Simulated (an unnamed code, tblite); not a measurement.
Cost and result up the ladder for ZnMe(vinyl) (C₃H₆Zn) (10 atoms). Charge 0, multiplicity 1. Geometry: PBE-D4/def2-SVP.

```xyz
10

Zn    0.4901    0.2122    0.1059
C     2.2249   -0.3073    0.8105
H     2.6418   -1.1759    0.2593
H     2.1593   -0.5893    1.8820
H     2.9562    0.5238    0.7274
C    -1.2450    0.7136   -0.5955
C    -2.2927   -0.1300   -0.7174
H    -1.4209    1.7570   -0.9286
H    -2.2418   -1.1937   -0.4201
H    -3.2718    0.1896   -1.1236
```

The unnamed code on 4 threads of Arm Neoverse V1 on a shared host; xTB runs through tblite. Times are rough, summed over both states, and most runs start from the orbitals of an earlier one. PBE0-D4/def2-TZVP serves as the yardstick here, not as an exact answer. The other state is a doublet.

The xTB rows come from tblite.

Raw xTB energies of ions are shifted by several eV.

| level | functions | wall time | vertical IE (eV) | difference from PBE0-D4/def2-TZVP (eV) |
| --- | --- | --- | --- | --- |
| GFN2-xTB | 22 | – | 12.63 | 3.38 |
| GFN1-xTB | 28 | – | 13.19 | 3.94 |
| PBE-D4/def2-TZVP | 177 | 7.6 s | 9.06 | -0.19 |
| PBE0-D4/def2-TZVP (with forces) | 177 | 13 s | 9.25 | 0.00 |
| r2SCAN-D4/def2-TZVP | 177 | 18 s | 9.10 | -0.15 |
